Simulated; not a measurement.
Fm32+, 68 electrons, occupied as [Xe] 4f14.

All-electron calculation, scalar-relativistic Kohn-Sham, exchange-only LDA, spin-polarised, spherical densities, point nucleus. Program: a radial shooting solver on a logarithmic mesh with Libxc functionals.

Energy parts (hartree):
part                   energy
total             -34261.4145
kinetic            42203.1082
electron-nucleus  -86021.3305
Hartree            10042.5975
exchange            -485.7897

Orbitals (lengths in bohr, moments of r in powers of bohr; r(max) is where P^2 peaks):
orbital  occ.  eigenvalue (hartree)       <r^4>  <1/r>    r(max)
1s          2             -5286.746   1.230e-07  144.9  0.006893
2s          2             -1050.297  0.00001612  34.15   0.04217
2p          6             -849.2583  0.00001624  26.91   0.03708
3s          2             -297.8129   0.0005656  12.46    0.1201
3p          6             -243.0935   0.0007268  10.47    0.1252
3d         10             -202.1987   0.0005665  9.608    0.1027
4s          2             -103.9845     0.01071  5.496    0.2656
4p          6             -86.02915     0.01544  4.713    0.2881
4d         10             -70.35365     0.01841  4.269    0.2897
4f         14             -54.63457     0.01734  3.950    0.2458
5s          2             -47.65956      0.1372  2.707    0.5263
5p          6             -41.17562      0.2008  2.379    0.5795
5d          0             -34.97129      0.2754  2.146    0.6215
6s          0             -27.47571       1.040  1.600    0.9204

The highest occupied level is 5p at -1120.4 eV. The density falls to 0.001 e/bohr^3 at r = 1.35 bohr. Summed over all electrons, <r^2> = 6.637 bohr^2, which gives a Langevin (diamagnetic) susceptibility term of -5.26 x 10^-6 cm^3/mol.

Run time: the run behind this took 0.3 s of wall time on one thread (processor not recorded).
